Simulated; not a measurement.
Several settings on one geometry of WCp(SnMe3)(CO)3 (C11H14O3SnW) (that of the charge 0 singlet, PBE-D4/def2-SVP). The program on 2 threads of AMD EPYC 7R13 on a shared host and a share (18 GiB) of an NVIDIA H100 80GB HBM3; times are rough.

Cartesian coordinates in Å:
```
W -1.368 -0.017 0.303
C 0.065 0.049 2.232
C -0.714 -1.155 2.292
C -2.092 -0.786 2.409
C -2.165 0.654 2.417
C -0.833 1.164 2.309
H 1.159 0.106 2.188
H -0.317 -2.177 2.266
H -2.938 -1.476 2.504
H -3.077 1.253 2.519
H -0.544 2.222 2.296
Sn 1.204 0.019 -1.027
C 1.057 0.006 -3.193
C 2.270 1.819 -0.394
C 2.307 -1.750 -0.367
H 2.070 0.016 -3.640
H 0.499 0.900 -3.530
H 0.522 -0.905 -3.521
H 1.675 2.712 -0.667
H 2.439 1.815 0.700
H 3.250 1.864 -0.909
H 2.454 -1.736 0.730
H 1.741 -2.659 -0.647
H 3.298 -1.772 -0.863
C -1.204 1.551 -0.904
O -1.124 2.530 -1.548
C -3.172 -0.045 -0.528
O -4.250 -0.063 -0.980
C -1.160 -1.581 -0.902
O -1.053 -2.558 -1.545
```

Totals from different functionals, basis sets or treatments of relativity can't be compared as stabilities.

In the def2 sets Sn, W take a core potential; there is no spin–orbit coupling.

The spins typed aren't always the lowest for that charge.

**Question.** Give the basis size and estimate the energy, ⟨S²⟩, dipole and time of these runs.

```tsv
run	method	charge	state	further keys
1	RKS PBE0-D3(BJ)-ATM/def2-SVPD	0	singlet	fitting: {mean_field: def2-universal-jkfit}; final_grid: {core_spheres: 5, valence_spheres: 4, degree: 11}; scf: {omitted_lower_state_checks: [starts]}; forces asked
2	UKS SVWN5/def2-SVPD	0	singlet	fitting: {mean_field: def2-universal-jkfit}; final_grid: {core_spheres: 20, valence_spheres: 16, degree: 47}; scf: {omitted_lower_state_checks: [starts]}; forces asked
3	UKS RPBE-D3(BJ)/def2-SVPD	0	triplet	fitting: {mean_field: def2-universal-jkfit}; scf: {omitted_lower_state_checks: [starts]}; forces asked
4	UKS RPBE-D3(BJ)-ATM/def2-TZVP	0	singlet	fitting: {mean_field: def2-universal-jkfit}; final_grid: {core_spheres: 5, valence_spheres: 4, degree: 11}; pseudopotentials: {relativity: none}; forces asked
```

**Answer.** 
```tsv
run	functions	energy (Eh)	⟨S²⟩	dipole (D)	wall time
1	468	-933.6193	–	4.73	4.7 s
2	468	-928.4118	0.00	4.64	6.6 s
3	468	-934.6322	2.00	4.30	7 s
4	608	-935.4673	0.00	4.47	6 s
```
